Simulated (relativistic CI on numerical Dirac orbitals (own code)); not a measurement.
**Radial parameters of Rn LI**

Computed by Dirac-Coulomb-Breit CI, separate exchange-only KLI orbitals for each configuration, QED by a radiative potential, unscaled Slater integrals (own radial code, finite nucleus).

Slater integrals F^k, G^k are unscaled and averaged over j, outside the closed core [Ar] 3d10; ζ comes from projecting the Hamiltonian with its Breit term on Σ l·s of the shell.

- 4s²4p⁵4d: ζ(4p) = 1.1204e+06, F^2(4p,4d) = 299550, G^1(4p,4d) = 368030, G^3(4p,4d) = 236650, ζ(4d) = 139390 cm⁻¹; <r>(4p) = 0.3335, <r^2>(4p) = 0.1262, <r>(4d) = 0.3315, <r^2>(4d) = 0.1258 (bohr units).
- 4s²4p⁵4f: ζ(4p) = 1.1177e+06, F^2(4p,4f) = 305860, G^2(4p,4f) = 229970, G^4(4p,4f) = 172140, ζ(4f) = 27843 cm⁻¹; <r>(4p) = 0.3337, <r^2>(4p) = 0.1264, <r>(4f) = 0.3042, <r^2>(4f) = 0.1042 (bohr units).
- 4s4p⁶4d: G^2(4s,4d) = 295750, ζ(4d) = 139960 cm⁻¹; <r>(4s) = 0.3226, <r^2>(4s) = 0.1173, <r>(4d) = 0.3316, <r^2>(4d) = 0.1258 (bohr units).

Averages of the first 10 configurations, taken without configuration mixing, which lowers the lowest level and can move excited configurations by several eV; other configurations of the list can lie among them:

```json
{"Configuration": "4s²4p⁶", "Parity": "even", "States": "1", "Average energy above the lowest level (eV)": "0.3"}
{"Configuration": "4s²4p⁵4d", "Parity": "odd", "States": "60", "Average energy above the lowest level (eV)": "298.7"}
{"Configuration": "4s²4p⁵4f", "Parity": "even", "States": "84", "Average energy above the lowest level (eV)": "562.8"}
{"Configuration": "4s4p⁶4d", "Parity": "even", "States": "20", "Average energy above the lowest level (eV)": "587.4"}
{"Configuration": "4s4p⁶4f", "Parity": "odd", "States": "28", "Average energy above the lowest level (eV)": "851.8"}
{"Configuration": "4p⁶4d4f", "Parity": "odd", "States": "140", "Average energy above the lowest level (eV)": "1442.0"}
{"Configuration": "4s²4p⁵5s", "Parity": "odd", "States": "12", "Average energy above the lowest level (eV)": "1104.4"}
{"Configuration": "4p⁶4d²", "Parity": "even", "States": "45", "Average energy above the lowest level (eV)": "1180.2"}
{"Configuration": "4p⁵4d³", "Parity": "odd", "States": "720", "Average energy above the lowest level (eV)": "1474.7"}
{"Configuration": "4p⁵4d²4f", "Parity": "even", "States": "3780", "Average energy above the lowest level (eV)": "1733.4"}
```

Cost: the calculation behind this took 0.95 s on one thread of Intel Xeon 6975P-C (Granite Rapids). The host was shared, so the time is rough.
